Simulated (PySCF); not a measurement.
Predicted microwave data (PBE0/pcSseg-1 in PySCF (dipole) on a GFN2-xTB geometry, gas phase) for one isomer of C5H13NOSi2:

| Item | Value |
| --- | --- |
| Rotational constants | A = 1727, B = 539.6, C = 458.4 MHz |
| Dipole components | \|μa\| = 0.08 D, \|μb\| = 0.46 D, \|μc\| = 0.01 D |
| Inertial defect | -126.79 u·Å² |
| κ | -0.87 |

Question: Which candidate fits, each taken in the one conformer that was computed?
A. `[CH2:1]=[N:2][CH2:3][SiH2:4][Si@H:5]([OH:6])[CH:7]1[CH2:8][CH2:9]1` with C1–N2–C3–Si4 -110°, N2–C3–Si4–Si5 -45°, C3–Si4–Si5–O6 7°, Si4–Si5–O6–H 18°, Si4–Si5–C7–C8 129°
B. `[CH3:1][Si@@H:2]([SiH3:3])[CH2:4][O:5][CH2:6][CH2:7][C:8]#[N:9]` with C1–Si2–C4–O5 -158°, Si2–C4–O5–C6 169°, C4–O5–C6–C7 76°, O5–C6–C7–C8 176°
C. `[H]/[N:6]=[CH:5]/[C:4]([CH2:3][O:2][CH3:1])=[CH:7]\[SiH2:8][SiH3:9]` with C1–O2–C3–C4 180°, O2–C3–C4–C5 179°, C3–C4–C5–N6 1°, C4–C7–Si8–Si9 -61°
D. `[O:1]=[C:2]([NH:3][CH2:4][SiH3:5])[C@@H:6]1[CH2:7][CH2:8][SiH2:9]1` with O1–C2–N3–C4 1°, C2–N3–C4–Si5 1°, O1–C2–C6–C7 43°, C2–C6–C7–C8 -100°, C6–C7–C8–Si9 -9°, C7–C8–Si9–C6 7°, C2–C6–Si9–C8 107°

Answer: C. It is [H]/N=C/C(=C\[SiH2][SiH3])COC, an asymmetric top, point group C1. The candidates at the same level (rigid rotor, commonest isotopes):

```
                       SMILES  A (MHz)  B (MHz)  C (MHz)  μa (D)  μb (D)  μc (D)  Δ (u·Å²)  point group                        rotor
      C[Si@@H]([SiH3])COCCC#N     2406    417.5    371.8    3.33    1.99    0.35    -61.15           C1  near-prolate asymmetric top
[H]/N=C/C(=C\[SiH2][SiH3])COC     1727    539.6    458.4    0.08    0.46    0.01   -126.79           C1               asymmetric top
     C=NC[SiH2][Si@H](O)C1CC1     2112    661.2    603.5    2.21    1.24    0.62   -166.17           C1  near-prolate asymmetric top
O=C(NC[SiH3])[C@@H]1CC[SiH2]1     2490    654.4    625.3    2.85    3.81    0.00   -167.04           C1  near-prolate asymmetric top
```

`C=NC[SiH2][Si@H](O)C1CC1` has C 32 % too high; `C[Si@@H]([SiH3])COCCC#N` has A 39 % too high; `O=C(NC[SiH3])[C@@H]1CC[SiH2]1` has A 44 % too high. No structure here is proved a minimum.

Cost: 4 timed runs behind this (PBE0/pcSseg-1 NMR shielding; inputs of 22 atoms) took 36 s to 2 min of wall time each, on one thread of various Arm Neoverse and Intel Xeon processors. The hosts were shared with other jobs.
